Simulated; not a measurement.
The numbers below are computed, except where a source is named.
Species: Rf13+. Configuration: [Hg] 5f10 6p1 (not the ground configuration). Code: a radial shooting solver on a logarithmic mesh with Libxc functionals. Model: scalar-relativistic Kohn-Sham, BLYP, spin-polarised, spherical densities, finite nucleus; open shells are filled with parallel spins first (spin-orbit coupling, left out, can overturn this in heavy ions); Fermi nuclear charge, rms radius 5.95 fm (estimated from 0.836 A^(1/3) + 0.57 fm).

Unscreened Slater integrals over Kohn-Sham orbitals (cm^-1). They are taken over the spin-up orbitals.

integral    value
F0(6p,6p)  163260
F2(6p,6p)   90376
F0(6p,5f)  186830
F2(6p,5f)   80962
G2(6p,5f)   40191
G4(6p,5f)   32630
F0(6p,6s)  174170
G1(6p,6s)  108770
F0(6p,5d)  194460
F2(6p,5d)   71859
G1(6p,5d)   20587
G3(6p,5d)   20574
F0(5f,5f)  242950
F2(5f,5f)  125510
F4(5f,5f)   84110
F6(5f,5f)   62638
F0(5f,6s)  207970
G3(5f,6s)   56325
F0(5f,5d)  263920
F2(5f,5d)  134440
F4(5f,5d)   89908
G1(5f,5d)  166160
G3(5f,5d)  104630
G5(5f,5d)   75483
F0(6s,6s)  189320
F0(6s,5d)  218890
G2(6s,5d)   39546
F0(5d,5d)  292360
F2(5d,5d)  154910
F4(5d,5d)  106230

Derived for the open shells (J is the average intra-shell exchange parameter used in DFT+U). 5f: F4/F2 = 0.670, F6/F2 = 0.499, J = (286 F2 + 195 F4 + 250 F6)/6435 = 10560 cm^-1. 6p: J = F2/5 = 18080 cm^-1.

The run behind this needed 0.43 s of wall time on one thread (processor not recorded).
